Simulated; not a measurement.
An input meant for HfCp2Ph2 (C22H20Hf) (charge 0, singlet; atoms displaced at random, 0.08 Å in each coordinate).

```yaml
crystal:
  periodic: [false, false, false]
  atoms:
    - {symbol: Hf, position_ang: [-0.521691, 0.104989, -0.129313]}
    - {symbol: C, position_ang: [-1.127902, 0.839582, 2.421935]}
    - {symbol: C, position_ang: [-0.769584, -0.643458, 2.582085]}
    - {symbol: C, position_ang: [-1.906853, -1.495666, 2.160898]}
    - {symbol: C, position_ang: [-2.927202, -0.206350, 1.523060]}
    - {symbol: C, position_ang: [-2.215310, 0.896710, 1.840200]}
    - {symbol: H, position_ang: [-0.195435, 1.541896, 2.621130]}
    - {symbol: H, position_ang: [-0.085512, -1.270115, 2.825321]}
    - {symbol: H, position_ang: [-2.072921, -2.418692, 1.726596]}
    - {symbol: H, position_ang: [-3.718102, -0.652728, 0.820785]}
    - {symbol: H, position_ang: [-2.642156, 2.103926, 1.579774]}
    - {symbol: C, position_ang: [-2.330410, -0.724256, -1.669239]}
    - {symbol: C, position_ang: [-1.197803, -0.945355, -2.598087]}
    - {symbol: C, position_ang: [-0.803605, 0.642272, -2.467744]}
    - {symbol: C, position_ang: [-1.811077, 1.294906, -1.966768]}
    - {symbol: C, position_ang: [-2.751596, 0.554193, -1.655910]}
    - {symbol: H, position_ang: [-3.341530, -1.688666, -1.643652]}
    - {symbol: H, position_ang: [-0.493482, -1.852370, -2.760477]}
    - {symbol: H, position_ang: [0.054138, 0.780011, -3.027804]}
    - {symbol: H, position_ang: [-1.959411, 2.251548, -2.168223]}
    - {symbol: H, position_ang: [-3.596028, 0.976442, -1.039725]}
    - {symbol: C, position_ang: [0.577710, 1.840895, -0.172700]}
    - {symbol: C, position_ang: [1.911962, 1.790074, -0.626450]}
    - {symbol: C, position_ang: [2.837187, 2.888355, -0.890241]}
    - {symbol: C, position_ang: [2.323171, 3.969331, -0.361706]}
    - {symbol: C, position_ang: [1.231860, 4.074868, 0.424552]}
    - {symbol: C, position_ang: [0.273942, 3.007825, 0.489922]}
    - {symbol: H, position_ang: [1.945782, 0.661912, -1.176579]}
    - {symbol: H, position_ang: [3.694672, 2.539904, -1.544502]}
    - {symbol: H, position_ang: [3.183287, 4.687439, -0.522710]}
    - {symbol: H, position_ang: [0.887557, 5.042000, 0.719146]}
    - {symbol: H, position_ang: [-0.809668, 3.299804, 0.976296]}
    - {symbol: C, position_ang: [0.566455, -1.767977, 0.048480]}
    - {symbol: C, position_ang: [1.893719, -1.774083, 0.458864]}
    - {symbol: C, position_ang: [2.797341, -2.793213, 0.503592]}
    - {symbol: C, position_ang: [2.429666, -3.844569, 0.158126]}
    - {symbol: C, position_ang: [1.173619, -4.178122, -0.212495]}
    - {symbol: C, position_ang: [0.122094, -3.251621, -0.413686]}
    - {symbol: H, position_ang: [2.047772, -0.542638, 0.845613]}
    - {symbol: H, position_ang: [3.799431, -2.650968, 1.076380]}
    - {symbol: H, position_ang: [3.202565, -4.734823, 0.307111]}
    - {symbol: H, position_ang: [0.947134, -5.039777, -0.506454]}
    - {symbol: H, position_ang: [-0.465325, -3.446541, -0.746351]}
basis:
  gaussian: {orbitals: def2-TZVP, fitting: {mean_field: def2-universal-jkfit}}
hamiltonian: {xc: {name: PBE}}
relax: {f_tol: 0.001, max_steps: 3}
```

```sh
$ dft run in.yaml --threads 2 --pin off --events-out ev --progress --plain --max-ram 32768MiB --backend cuda --devices 0, --max-vram 18GiB
```

(1) Predict how the program answers.

Results:

(1) The SCF steps converged, but the relaxation ran out of steps. The relaxation is allowed too few steps for its threshold.
```
Functional definition: PBE
2237 factors; integrals over basis functions are off by at most 4.8e-1 eV
mean field evaluation 1: about -24328.5919 eV, gradient 1.7e2 eV
mean field evaluation 2: about -23956.9211 eV, gradient 4.2e2 eV
mean field evaluation 4: about -24369.0341 eV, gradient 1.2e2 eV
mean field evaluation 8: about -24403.3034 eV, gradient 3.4e0 eV
mean field evaluation 16: about -24403.3453 eV, gradient 8.2e-3 eV
mean field -24403.34534231 eV, -896.8064001482 hartree, gradient 3.4e-5 eV, S^2 0.000000; 0 other end points of the search recorded, 0 dependent functions left out
reference -24403.34542586 eV, -896.8064032187 hartree; 82, 82 occupied and 760, 760 virtual orbitals, 2237 factors
relax step   1: F+E_penalty+E_count = -24403.34534231 eV  Δ(F+E_penalty+E_count) = +0.000e0 eV  max|allowed force component| = 4.244e1 eV/Å  Δτ_max = 0.0000 Å  (39 SCF iters, accepted)
2237 factors; integrals over basis functions are off by at most 3.9e-1 eV
mean field evaluation 32: about -24420.5432 eV, gradient 1.9e-5 eV
mean field -24420.54321044 eV, -897.4384101449 hartree, gradient 1.9e-5 eV, S^2 0.000000; 0 other end points of the search recorded, 0 dependent functions left out
reference -24420.54329342 eV, -897.4384131945 hartree; 82, 82 occupied and 760, 760 virtual orbitals, 2237 factors
relax step   2: F+E_penalty+E_count = -24420.54321044 eV  Δ(F+E_penalty+E_count) = -1.720e1 eV  max|allowed force component| = 5.823e0 eV/Å  Δτ_max = 0.1983 Å  (39 SCF iters, accepted)
2237 factors; integrals over basis functions are off by at most 3.0e-1 eV
mean field -24425.48979682 eV, -897.6201938416 hartree, gradient 2.7e-5 eV, S^2 0.000000; 0 other end points of the search recorded, 0 dependent functions left out
reference -24425.48987895 eV, -897.6201968598 hartree; 82, 82 occupied and 760, 760 virtual orbitals, 2237 factors
relax step   3: F+E_penalty+E_count = -24425.48979682 eV  Δ(F+E_penalty+E_count) = -4.947e0 eV  max|allowed force component| = 2.438e0 eV/Å  Δτ_max = 0.1949 Å  (39 SCF iters, accepted)
Error: geometry relaxation did not converge after 3 steps: max|allowed force component| = 2.44e0 eV/Å (threshold 1.0e-3). Raise `relax.max_steps` over both its present limit and 3, loosen `relax.f_tol`, or start from a geometry closer to equilibrium. Where this run's directory can be resumed (`checkpoint.write`), a resume goes on for up to `relax.max_steps` more
```

The run behind this (43 atoms in its input) lasted 27 s of wall time on one NVIDIA H100 GPU, with 2 threads of AMD EPYC 7R13. The host and GPU were shared with other jobs. The program was a development build.
